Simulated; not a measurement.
The numbers below are computed, except where a source is named.
Species: Fe3+. Configuration: [Ar] 3d5. Code: a radial shooting solver on a logarithmic mesh with Libxc functionals. Model: Dirac Kohn-Sham, PBE, spin-unpolarised, spherical densities, finite nucleus; open shells fill j = l - 1/2 first; Fermi nuclear charge, rms radius 3.7377 fm.

Unscreened Slater integrals over Kohn-Sham orbitals (hartree). Large and small components are both included.

integral,value
"F0(3d5/2,3d5/2)",0.92990
"F2(3d5/2,3d5/2)",0.43426
"F4(3d5/2,3d5/2)",0.27095
"F0(3d5/2,3d3/2)",0.93158
"F2(3d5/2,3d3/2)",0.43499
"G2(3d5/2,3d3/2)",0.43464
"G4(3d5/2,3d3/2)",0.27120
"F0(3d5/2,3p3/2)",0.98994
"F2(3d5/2,3p3/2)",0.47105
"G1(3d5/2,3p3/2)",0.58299
"G3(3d5/2,3p3/2)",0.35455
"F0(3d5/2,3p1/2)",0.99469
"G3(3d5/2,3p1/2)",0.35607
"F0(3d3/2,3d3/2)",0.93326
"F2(3d3/2,3d3/2)",0.43573
"F0(3d3/2,3p3/2)",0.99184
"F2(3d3/2,3p3/2)",0.47192
"G1(3d3/2,3p3/2)",0.58375
"G3(3d3/2,3p3/2)",0.35505
"F0(3d3/2,3p1/2)",0.99662
"G1(3d3/2,3p1/2)",0.58727
"F0(3p3/2,3p3/2)",1.0654
"F2(3p3/2,3p3/2)",0.53407
"F0(3p3/2,3p1/2)",1.0709
"G2(3p3/2,3p1/2)",0.53635
"F0(3p1/2,3p1/2)",1.0765

The run behind this took 0.08 s of wall time on one thread (processor not recorded).
